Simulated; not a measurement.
Results of a calculation; reference values are marked as such.
Am9+, configuration [Hg] 5f(5/2: 1, 7/2: 0) 6p(1/2: 2, 3/2: 3) (not the ground configuration). Level of theory: Dirac Kohn-Sham, BLYP, spin-unpolarised, spherical densities, finite nucleus; Fermi nuclear charge, rms radius 5.9048 fm (a radial shooting solver on a logarithmic mesh with Libxc functionals). Some entries of the table are withheld. Estimate them.

orbital  occ.  eigenvalue (eV)  <1/r> (bohr^-1)  r(max) (bohr)
1s1/2       2        -125230.8            129.8       0.007664
2s1/2       2        -23796.33            33.07        0.04622
2p1/2       2        -23006.25            33.07        0.03265
2p3/2       4        -18511.56            23.65        0.04199
3s1/2       2        -6178.362            11.99            (1)
3p1/2       2        -5811.731            11.91         0.1206
3p3/2       4        -4767.397            9.417         0.1391
3d3/2       4        -4182.031            9.321         0.1067
3d5/2       6        -3974.008            8.834         0.1115
4s1/2       2        -1710.185            5.149         0.2902
4p1/2       2        -1542.044            5.043         0.2857
4p3/2       4        -1265.006            4.186         0.3211
4d3/2       4              (2)            4.010         0.3083
4d5/2       6              (3)            3.838         0.3183
4f5/2       6        -592.4453            3.586         0.2684
4f7/2       8        -578.9101            3.522         0.2728
5s1/2       2        -494.1094            2.322            (4)
5p1/2       2        -426.5459              (5)         0.6112
5p3/2       4        -356.9109              (6)         0.6819
5d3/2       4        -256.2896            1.698         0.7270
5d5/2       6        -245.4867            1.636         0.7490
6s1/2       2        -173.8541            1.080          1.204
6p1/2       2        -150.4186            1.002          1.278
6p3/2       3        -133.6450           0.8847          1.420
5f5/2       1        -133.2583            1.265            (7)
5f7/2       0        -131.4053            1.245            (8)

Answer. 
(1) 3s1/2 r(max) (bohr): 0.1307
(2) 4d3/2 eigenvalue (eV): -996.3132
(3) 4d5/2 eigenvalue (eV): -945.8690
(4) 5s1/2 r(max) (bohr): 0.5967
(5) 5p1/2 <1/r> (bohr^-1): 2.215
(6) 5p3/2 <1/r> (bohr^-1): 1.900
(7) 5f5/2 r(max) (bohr): 0.8792
(8) 5f7/2 r(max) (bohr): 0.8920

Run time: the calculation behind this took 0.24 s of wall time on one thread (processor not recorded).
